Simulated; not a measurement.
Values are calculated unless marked as measured or tabulated.
Effect of the nuclear size on neutral radium, [Rn] 7s2. Level of theory: Dirac Kohn-Sham, relativistic LDA (MacDonald-Vosko exchange, VWN5 correlation), spin-unpolarised, spherical densities, finite nucleus; Fermi nuclear charge, rms radius 5.7211 fm (a radial shooting solver on a logarithmic mesh with Libxc functionals). The rms radius is varied about that value; shifts are against it.

rms radius (fm) = 5.0575: total energy shift (eV) -52.7; density at nucleus (e/bohr^3) 4.642e+06; 1s1/2 shift (meV) -20500; 2s1/2 shift (meV) -3310; 5p1/2 shift (meV) 0.569; 6s1/2 shift (meV) -7.39; 6p1/2 shift (meV) 1.19; 7s1/2 shift (meV) -0.392; 7p1/2 (empty) shift (meV) 0.396
rms radius (fm) = 5.3435: total energy shift (eV) -30.4; density at nucleus (e/bohr^3) 4.514e+06; 1s1/2 shift (meV) -11800; 2s1/2 shift (meV) -1910; 5p1/2 shift (meV) 0.326; 6s1/2 shift (meV) -4.26; 6p1/2 shift (meV) 0.687; 7s1/2 shift (meV) -0.226; 7p1/2 (empty) shift (meV) 0.228
rms radius (fm) = 5.7211: total energy shift (eV) 0; density at nucleus (e/bohr^3) 4.359e+06; 1s1/2 shift (meV) 0.000; 2s1/2 shift (meV) 0.000; 5p1/2 shift (meV) 0.000; 6s1/2 shift (meV) 0.000; 6p1/2 shift (meV) 0.000; 7s1/2 shift (meV) 0.000; 7p1/2 (empty) shift (meV) 0.000
rms radius (fm) = 6.1673: total energy shift (eV) 37.2; density at nucleus (e/bohr^3) 4.195e+06; 1s1/2 shift (meV) 14500; 2s1/2 shift (meV) 2340; 5p1/2 shift (meV) -0.393; 6s1/2 shift (meV) 5.21; 6p1/2 shift (meV) -0.840; 7s1/2 shift (meV) 0.276; 7p1/2 (empty) shift (meV) -0.279
rms radius (fm) = 6.9283: total energy shift (eV) 104; density at nucleus (e/bohr^3) 3.953e+06; 1s1/2 shift (meV) 40400; 2s1/2 shift (meV) 6520; 5p1/2 shift (meV) -1.08; 6s1/2 shift (meV) 14.5; 6p1/2 shift (meV) -2.34; 7s1/2 shift (meV) 0.770; 7p1/2 (empty) shift (meV) -0.778

Slopes of the eigenvalues against <r^2> in GHz/fm^2, as finite differences over the two radii next to the reference (eigenvalue slopes, not the field-shift constants of lines): 1s1/2 672000, 2s1/2 108000, 5p1/2 -18.3, 6s1/2 241, 6p1/2 -38.9, 7s1/2 12.8, 7p1/2 (empty) -12.9.

Time and hardware: 5 timed runs behind this needed 0.18 s of wall time each, on one thread (processor not recorded).
